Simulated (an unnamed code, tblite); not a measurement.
Spin states of Ni(bpy)I2 (C10H8I2N2Ni), formally d⁸, each relaxed with PBE-D4/def2-SVP in the unnamed code. Electronic energies in the gas phase.

In the def2 sets I takes a core potential; there is no spin–orbit coupling. The xTB rows come from tblite. LC-ωPBE has ω = 0.4 bohr⁻¹. Correlated methods freeze 25 core orbitals; core or outer-core shells of Ni, I are correlated, in sets that lack core-valence functions. Single mean-field runs in def2-TZVP are fitted with def2-universal-jkfit.

Singlet geometry (C2 within 0.1 Å):

```
atom   x (Å)   y (Å)   z (Å)
 Ni1   2.039  -0.732   0.487
  N2   1.084  -0.083  -1.040
  C3   1.533  -0.033  -2.316
  C4   0.717   0.333  -3.388
  C5  -0.625   0.669  -3.150
  C6  -1.101   0.609  -1.837
  C7  -0.232   0.221  -0.803
  C8  -0.617   0.084   0.600
  C9  -1.864   0.456   1.128
 C10  -2.104   0.311   2.497
 C11  -1.076  -0.206   3.302
 C12   0.138  -0.569   2.716
 N13   0.375  -0.441   1.388
 H14   2.600  -0.274  -2.447
 H15   1.143   0.356  -4.401
 H16  -1.292   0.966  -3.973
 H17  -2.148   0.851  -1.609
 H18  -2.637   0.869   0.465
 H19  -3.072   0.601   2.930
 H20  -1.206  -0.336   4.386
 H21   0.963  -1.008   3.299
 I22   3.037  -2.253   2.222
 I23   4.344  -0.393  -0.457
```

Triplet geometry:

```tsv
atom	x (Å)	y (Å)	z (Å)
Ni1	-1.571	-1.680	0.051
N2	-1.460	0.199	-0.456
C3	-2.473	0.938	-0.946
C4	-2.309	2.282	-1.289
C5	-1.047	2.877	-1.114
C6	0.003	2.106	-0.605
C7	-0.229	0.758	-0.280
C8	0.780	-0.168	0.262
C9	2.119	0.163	0.536
C10	2.973	-0.816	1.052
C11	2.471	-2.109	1.284
C12	1.131	-2.373	0.990
N13	0.311	-1.428	0.493
H14	-3.436	0.418	-1.062
H15	-3.160	2.852	-1.687
H16	-0.884	3.933	-1.375
H17	0.999	2.548	-0.462
H18	2.487	1.181	0.348
H19	4.023	-0.575	1.273
H20	3.109	-2.907	1.688
H21	0.681	-3.365	1.151
I22	-2.830	-1.819	2.214
I23	-1.689	-3.016	-2.067
```

Run but left out: HF/STO-3G (singlet: restricted singlet, unstable in another Hartree–Fock run and untested here); HF/def2-TZVP, MP2/def2-TZVP (singlet: restricted singlet, unstable towards broken spin symmetry).

Only these spin states were relaxed.

(1) Estimate which spin state lies lowest at each of these levels, and by how much: GFN1-xTB; GFN2-xTB; PBE-D4/def2-TZVP; BLYP-D4/def2-TZVP; r2SCAN-D4/def2-TZVP; PBE0-D4/def2-TZVP; LC-ωPBE/def2-TZVP; ωB97M-V/def2-TZVP; RPA@PBE/def2-TZVP.

Answers

(1) 
```tsv
level	triplet − singlet (kcal/mol)	lowest of these	remarks
GFN1-xTB	15.9	singlet	–
GFN2-xTB	9.3	singlet	–
PBE-D4/def2-TZVP	3.4	singlet	restricted SCF unstable in HF (singlet)
BLYP-D4/def2-TZVP	1.4	singlet	restricted SCF unstable in HF (singlet)
r2SCAN-D4/def2-TZVP	-9.5	triplet	restricted SCF unstable in HF (singlet)
PBE0-D4/def2-TZVP	-14.7	triplet	restricted SCF unstable in HF (singlet)
LC-ωPBE/def2-TZVP	-11.0	triplet	restricted SCF unstable in HF (singlet)
ωB97M-V/def2-TZVP	-15.7	triplet	restricted SCF unstable in HF (singlet)
RPA@PBE/def2-TZVP	-2.8	triplet	restricted SCF unstable in HF (singlet)
```

Change of the triplet − singlet gap on mixing in exact exchange, in kcal/mol: PBE to PBE0 (25 % exact exchange) -18.1. The xTB methods have no term that favours high spin, so they put low spin too low.

Run times (inputs of 23 atoms; wall time, on AMD EPYC 7R13): BLYP-D4/def2-TZVP single point in the unnamed code (2 runs), 4.5 to 6.5 s each on one NVIDIA H100 GPU, with 2 threads; PBE0-D4/def2-TZVP single point in the unnamed code (2 runs), 7 to 9.5 s each on one NVIDIA H100 GPU, with 2 threads; r2SCAN-D4/def2-TZVP single point in the unnamed code (2 runs), 7 to 10 s each on one NVIDIA H100 GPU, with 2 threads; wB97M-V/def2-TZVP single point in the unnamed code (2 runs), 13 to 16 s each on one NVIDIA H100 GPU, with 2 threads; PBE-D4/def2-SVP relaxation in the unnamed code (2 runs), 51 to 92 s each on one NVIDIA H100 GPU, with 2 threads. Each time covers all that its run computed. The hosts and some GPUs were shared, and the unnamed code was a development build.
